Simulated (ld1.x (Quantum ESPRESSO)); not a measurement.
What the settings do to the TM potential of actinium

Base potential:

- Element: Ac
- Generator: ld1.x (Quantum ESPRESSO) 7.5
- Type: norm-conserving Troullier–Martins (Kleinman–Bylander form)
- Functional: PBEsol
- Relativity: scalar-relativistic
- Frozen core: [Rn]
- Valence charge: 3
- Reference configuration: 6d1 7s2 7p0
- Partial waves: 7p (bound, empty): rc 3.75 bohr; 6d (bound): rc 2.95 bohr; 5f channel at -0.1 Ry: rc 4.00 bohr; 7s (bound): rc 2.80 bohr
- Local potential: the s channel
- Core correction: Bessel-smoothed model core inside 1.45 bohr

All-electron outer shells of the reference configuration (PBEsol, scalar-relativistic, ld1.x):

```
shell  level (eV)  outermost node (bohr)  outermost maximum (bohr)
   6s      -40.65                   0.83                      1.45
   6p      -20.14                   0.95                      1.75
   7s       -3.97                   1.90                      3.76
   6d       -2.27                   1.17                      2.65
   7p       -1.16                   2.40                      5.20
```

Cutoffs, loose and tight: the cutoffs (Ry, on a coarse ladder) from which the occupation-weighted sum of valence levels, in a spherical-Bessel basis at the reference potential, stays within 10 and 1 mRy of its value at 400 Ry. They do not see the model core or the augmentation charge, which bear on the density cutoff. Test errors are all-electron minus pseudo excitation energies from the reference, over the configurations 6d1 7s1 7p0; 6d1 7s0 7p0; 6d1 7s1.5 7p0; 6d1.5 7s1.5 7p0; 6d2 7s1 7p0; 6d0 7s2 7p1; 6d2 7s0 7p0. A dash means not determined; rows that change the core or the reference have their own tests.

A true bound ghost makes a file unfit for plane-wave use even where its test errors are small: the radial tests pick states by their node count and pass the ghost by. Where a test does run into it, the solver fails or the error is huge.

```tsv
change	outcome	cutoff, loose	cutoff, tight	bound ghosts	largest test error (meV)
base	generated	8 Ry	30 Ry	p	-98
core [Xe] 4f14 5d10 6s2, valence charge 9; reference 5f0 6p6 6d1 7s1.5 7p0; waves now 6p (bound): rc 2.40 bohr; 6d (bound): rc 4.20 bohr; 5f (bound): rc 1.85 bohr; 7s (bound): rc 2.75 bohr; core correction none	generated	21 Ry	40 Ry	s (extra level of the local part)	-166 over the solved tests; 1 of 7 tests not solved or not reliable
wave 7s (bound): rc 2.80 bohr becomes 7s (bound): rc 3.88 bohr	generated	8 Ry	8 Ry	p	-86
wave 5f channel at -0.1 Ry: rc 4.00 bohr becomes 5f channel at -0.1 Ry: rc 2.78 bohr	generated	8 Ry	30 Ry	p	-98
wave 6d (bound): rc 2.95 bohr becomes 6d (bound): rc 3.56 bohr	generated	8 Ry	30 Ry	p	-98
functional PBE	generated	8 Ry	30 Ry	p	-91
wave 5f channel at -0.1 Ry: rc 4.00 bohr becomes 5f channel at -0.11 Ry: rc 4.00 bohr	generated	8 Ry	30 Ry	p	-98
```

(1) What comes out with this change to the base: wave 7p (bound): rc 3.75 bohr becomes 7p (bound): rc 5.30 bohr?

(2) What comes out with this change to the base: all radii but the core radius scaled by about 1.25 (s 3.50, p 4.70, d 3.70, f 5.02 bohr)?

Results:

(1) outcome: generated; cutoff, loose: 8 Ry; cutoff, tight: 30 Ry; bound ghosts: none; largest test error (meV): -98.

(2) outcome: generated; cutoff, loose: 8 Ry; cutoff, tight: 10 Ry; bound ghosts: none; largest test error (meV): -86.

Run times: 9 timed runs behind this took 1.8 to 8.4 s of wall time each (median 1.9 s), on one thread (processor not recorded).
